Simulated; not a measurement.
C2H9BOSi (`CBC[SiH2]O`). Total charge 0; spin multiplicity 1.

Cartesian coordinates in Å:
```
C -0.226 1.188 1.877
B 0.398 -0.097 1.251
C -0.269 -0.894 0.108
Si 0.264 -0.242 -1.559
O -0.520 -1.162 -2.683
H 0.487 2.020 1.834
H -0.387 1.019 2.950
H -1.172 1.511 1.435
H 1.473 -0.456 1.656
H -1.361 -0.799 0.093
H 0.014 -1.952 0.085
H -0.105 1.195 -1.707
H 1.740 -0.348 -1.735
H -0.336 -0.982 -3.605
```

Problem. What are the harmonic wavenumbers in cm⁻¹ at PBE0-D4/def2-TZVP (finite differences of forces, unscaled)? (An estimate is asked.)

Solution. Computed: 41, 47, 72, 170, 175, 253, 354, 524, 634, 665, 728, 772, 786, 808, 865, 898, 944, 962, 985, 1034, 1051, 1099, 1238, 1322, 1422, 1447, 1453, 2194, 2200, 2565, 3024, 3042, 3080, 3110, 3123, 3925.

Problem. Is this a minimum?

Solution. Yes, all 36 modes are real.

Problem. Give the ideal-gas thermochemistry at 298.15 K and 1 bar (rigid rotor, harmonic oscillator; point group C1, symmetry number 1).

Solution. Zero-point energy 281.2 kJ/mol; H(298) − E = 306.2 kJ/mol; entropy 382.1 J/(mol·K), of which translation 164.7, rotation 112.1, vibration 105.3; G(298) − E = 192.2 kJ/mol. Modes under 100 cm⁻¹ are hindered rotations or soft bends, so the harmonic entropy is rough.

Wall times of runs on this molecule (14 atoms): PBE0-D4/def2-TZVP relaxation, 2.4 min; PBE0-D4/def2-TZVP vibrational analysis, 3 min. They ran on 4 threads of virtual AMD Turin. The hosts were shared, and the program was a development build.
